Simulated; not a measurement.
`[CH3][In]([OH])[OH]` + `[SH][Mg][SH]` → `C[S][Mg][SH]` + `[OH][InH][OH]`  (substitution at a C–In bond)

Isolated molecules relaxed with PBE0-D4/def2-TZVP; ΔE leaves out vibrations. CCSD(T)/CBS is the MP2 limit (def2-TZVPP, def2-QZVPP) plus CCSD(T) − MP2 in def2-TZVPP, frozen cores. DFT in def2-TZVPP. Elements past krypton have def2 core potentials. For In, Mg outer-core shells are correlated without core-valence functions, which leaves a few kJ/mol of doubt a bond. Each species was taken in one conformer, which may not be the lowest.

```json
{"level": "PBE-D4", "ΔE (eV)": "0.59"}
{"level": "r2SCAN-D4", "ΔE (eV)": "0.62"}
{"level": "PBE0-D4", "ΔE (eV)": "0.60"}
{"level": "PBE0", "ΔE (eV)": "0.60"}
{"level": "HF/def2-TZVPP", "ΔE (eV)": "0.57"}
{"level": "CCSD(T)/def2-TZVPP", "ΔE (eV)": "0.68"}
{"level": "MP2/CBS(def2)", "ΔE (eV)": "0.72"}
{"level": "CCSD/CBS(def2)", "ΔE (eV)": "0.67"}
```

Question: What does CCSD(T)/CBS give? (An estimate is asked.)

Answer: Computed: +0.67 eV. The listed levels differ from it by -0.08, -0.05, -0.07, -0.07, -0.10, 0.01, 0.05, 0.00 eV.

Largest T1 diagnostic among the species: 0.017.

In def2-TZVPP, CCSD(T) changes the Hartree–Fock value by +0.11 eV (the triples alone add +0.00 eV) and MP2 changes it by +0.15 eV.

CCSD(T)/CBS has its own doubt, a few kJ/mol and more with outer-core shells, so smaller differences from it don't rank the levels.

Wall times of runs on species here (5 to 9 atoms): PBE-D4/def2-TZVPP single point (4 runs), 0.95 to 2.7 s each; PBE0-D4/def2-TZVP vibrational analysis (3 runs), 21 s to 1.9 min each. They ran on 2 to 4 threads of AMD EPYC 7R13 or Arm Neoverse V1 (where recorded). Some hosts were shared, and the program was a development build.
